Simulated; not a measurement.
Reaction: SnH2Cl2 (SMILES [Cl][SnH2][Cl]) → SnHCl2 (SMILES [Cl][SnH][Cl], doublet) + H (doublet) (the H-Sn bond breaks)
Each species at its own B3LYP-D3(BJ)/def2-TZVP minimum.

Total energies in hartree. Open shells are spin-unrestricted; no spin-orbit coupling. Cores are frozen in correlated methods (noble-gas shells, and filled d and f shells in the p block). Past Kr the def2 sets carry scalar-relativistic core potentials. For partners of very few electrons the exact lower level stands in for a higher one. Spin-orbit terms, left out, reach several kcal/mol for Br and I, and more for heavier atoms.

```csv
species,HF/def2-TZVPP,CCSD(T)/def2-TZVPP,HF/def2-QZVPP,CCSD(T)/def2-QZVPP,CCSD(T)/def2-SVP,CCSDT(Q)/def2-SVP
1: SnH2Cl2 (SMILES [Cl][SnH2][Cl]),-1133.62614,-1134.17562,-1133.65446,-1134.25313,-1133.69036,-1133.69192
"2: SnHCl2 (SMILES [Cl][SnH][Cl], doublet)",-1133.03284,-1133.55484,-1133.06097,-1133.63111,-1133.07493,-1133.07671
3: H (doublet),-0.49981,-0.49981,-0.49998,-0.49998,-0.49928,-0.49928
```

### Question
Work out the bond dissociation energy (electronic) in kcal/mol: take Hartree-Fock from def2-QZVPP, extrapolate the CCSD(T) correlation energy as X^-3 (X = 3, 4), and add CCSDT(Q) - CCSD(T) in def2-SVP. 1 hartree = 627.51 kcal/mol.

### Answer

Species 1: correlation (64·(-0.59867) - 27·(-0.54948))/37 = -0.63457; step -0.00156; E1 = -1133.65446 + (-0.63457) + (-0.00156) = -1134.29059
Species 2: correlation (64·(-0.57014) - 27·(-0.52200))/37 = -0.60527; step -0.00178; E2 = -1133.06097 + (-0.60527) + (-0.00178) = -1133.66802
Species 3: correlation (64·(0.00000) - 27·(0.00000))/37 = 0.00000; step +0.00000; E3 = -0.49998 + (0.00000) + (+0.00000) = -0.49998
-1·E1 +1·E2 +1·E3 = 0.12259 hartree = 76.9 kcal/mol.
